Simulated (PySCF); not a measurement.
## A barrier at the coupled-cluster level

Start structure (CH3BClF, singlet), relaxed at PBE0-D4/def2-TZVP:

```xyz
7
angstrom
B 0.3891 -0.1570 0.6944
F 0.3819 -1.3560 1.2482
C -0.3697 0.1002 -0.6355
H 0.0682 -0.5212 -1.4246
Cl 1.3011 1.0853 1.5413
H -0.3471 1.1394 -0.9580
H -1.4104 -0.2244 -0.5391
```

The step: CH₃BClF ([CH3][B]([F])[Cl]) → CH₂BCl ([CH2][B][Cl]) + HF; bonds formed: F2–H4; bonds broken: B1–F2, C3–H4. PySCF 2.14 with density fitting (its default auxiliary sets; JK sets also for MP2 and CCSD(T)); basis: def2-TZVPP and def2-QZVPP; cores frozen in the correlated methods. Extrapolation: Hartree–Fock as exp(−7.88 √X), correlation as X^−2.97. Energies below are by CCSD(T) at an estimated basis limit (MP2 extrapolated from triple and quadruple zeta, plus CCSD(T) − MP2 in triple zeta).

What are the electronic barrier and the energy of the step, from the start structure to the end structure? (An estimate is asked for; the value comes from the calculation.)

Computed: Barrier 386.3 kJ/mol; step energy 336.5 kJ/mol (uphill); reverse barrier, their difference, 49.8 kJ/mol. Barrier and step energy count from the start structure, the reverse barrier from the end structure.

The saddle point: One imaginary mode of 608i cm⁻¹.
```tsv
pair	start (Å)	saddle (Å)	end (Å)
F2–H4	2.82	1.03	0.94
B1–F2	1.32	1.73	3.17
C3–H4	1.10	1.74	1.99
```

Zero-point energy (harmonic, PBE0-D4): ZPE is 116.6 kJ/mol at the start and 101.9 kJ/mol at the saddle, so the barrier goes from 386.3 to 371.5 kJ/mol.

No T1 diagnostic of these runs exceeds 0.013. The start structure is not quite a true minimum (one mode of 45i cm⁻¹).

Labels in which every atom is bracketed show which atoms are joined, not bond orders.

For scale, one of the runs: CCSD(T)/def2-TZVPP, 177 basis functions, launched by `OMP_NUM_THREADS=4 python run.py`. Time: 3.6 min of wall clock on 4 CPU threads of an Arm Neoverse V2; the host was shared. Peak host memory: 1.8 GiB.
